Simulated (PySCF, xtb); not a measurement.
CH₆GeS₃, SMILES [SH][Ge]([SH])([SH])[CH3].

GFN2-xTB (xtb) at its own geometry gives an orbital gap of 3.33 eV and a dipole moment of 1.55 D.

Geometry optimised at B3LYP-D3(BJ)/def2-SVP. One conformer was computed; it need not be the lowest.

What does HF/def2-TZVP in PySCF give? (The exact figures need the calculation; the answer reports its results.)

gap 12.82 eV (levels -10.14 and 2.68 eV), dipole 0.92 D.
